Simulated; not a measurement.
`[F][GaH][ZnH]` + `FBr` → `[F][GaH][F]` + `[ZnH][Br]`  (formal exchange of groups at a Ga–Zn bond)

Gas-phase electronic energies from the program, PBE0-D4/def2-TZVP geometries. CCSD(T)/CBS is the MP2 limit (def2-TZVPP, def2-QZVPP) plus CCSD(T) − MP2 in def2-TZVPP, frozen cores. Functionals use def2-TZVPP. For Br, Ga outer-core shells are correlated without core-valence functions, which leaves a few kJ/mol of doubt a bond. Scalar relativity is left out up to krypton.

```csv
species,B2PLYP energy (Eh)
`[F][GaH][ZnH]`,-3804.67058
`FBr`,-2673.54344
`[F][GaH][F]`,-2124.84677
`[ZnH][Br]`,-4353.53593
```

Q: Work out ΔE.

A: ΔE = (-2124.84677) + (-4353.53593) − (-3804.67058) − (-2673.54344) = -0.16868 Eh = -442.9 kJ/mol. CCSD(T)/CBS gives -448.7 kJ/mol.

Largest T1 diagnostic among the species: 0.016.

From BLYP to BHLYP (50 % exact exchange), in def2-TZVPP and without D4, ΔE moves by −51.3 kJ/mol. In def2-TZVPP, CCSD(T) changes the Hartree–Fock value by +36.8 kJ/mol (the triples alone add +5.4 kJ/mol) and MP2 by +13.5 kJ/mol.

Wall times of runs on species here: CCSD(T)/def2-QZVPP single point (2 runs), 3.2 to 33 s each. They ran on 2 to 4 threads of AMD EPYC 7R13 or Arm Neoverse V2, plus one NVIDIA H100 GPU for one of the runs. Shared hosts and GPUs; development build.
